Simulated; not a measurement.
Values are calculated unless marked as measured or tabulated.
Question: Pu II, 93 electrons, occupied as [Rn] 5f6 7s1. Level of theory: scalar-relativistic Kohn-Sham, PW91, spin-polarised, spherical densities, finite nucleus; open shells are filled with parallel spins first (spin-orbit coupling, left out, can overturn this in heavy ions); Fermi nuclear charge, rms radius 5.8948 fm (a radial shooting solver on a logarithmic mesh with Libxc functionals). Some entries of the table are withheld. Estimate them.

orbital  occ.  eigenvalue (eV)  r(max) (bohr)  <1/r> (bohr^-1)
1s up       1        -122188.5       0.007817            127.4
1s down     1        -122188.5       0.007817            127.4
2s up       1        -23041.61        0.04673            30.06
2s down     1        -23041.60        0.04673            30.06
2p up       3        -19013.08        0.04015            24.83
2p down     3        -19013.06        0.04015            24.83
3s up       1        -5861.677         0.1324            11.06
3s down     1        -5861.110         0.1324            11.06
3p up       3        -4748.598         0.1357            9.598
3p down     3        -4748.006         0.1357            9.598
3d up       5        -3810.811         0.1110            8.882
3d down     5        -3810.349         0.1110            8.883
4s up       1        -1515.240         0.2945            4.837
4s down     1        -1514.864         0.2945            4.836
4p up       3        -1151.698         0.3157            4.234
4p down     3        -1151.383         0.3157            4.233
4d up       5        -795.6556         0.3185            3.824
4d down     5        -795.3096         0.3186            3.824
4f up       7        -422.3841         0.2755            3.483
4f down     7        -421.8361         0.2756            3.484
5s up       1        -343.1674         0.6089            2.194
5s down     1        -341.3077         0.6081            2.201
5p up       3        -229.7850         0.6777            1.887
5p down     3        -227.3174         0.6763            1.894
5d up       5        -113.0442         0.7638            1.568
5d down     5        -109.9661         0.7612            1.576
6s up       1         -56.2279          1.293           0.9329
6s down     1         -52.9873          1.297           0.9245
6p up       3         -29.5160          1.555           0.7312
6p down     3         -26.9084          1.569           0.7189
7s up       1              (1)            (2)           0.3369
5f up       6          -9.2107         0.9937           0.9751
7s down     0              (3)            (4)           0.3327
5f down     0          -6.0463         0.9917           0.9483

Answer: 
(1) 7s up eigenvalue (eV): -9.4162
(2) 7s up r(max) (bohr): 3.265
(3) 7s down eigenvalue (eV): -8.0630
(4) 7s down r(max) (bohr): 3.379

The calculation behind this needed 0.34 s on one thread (processor not recorded).
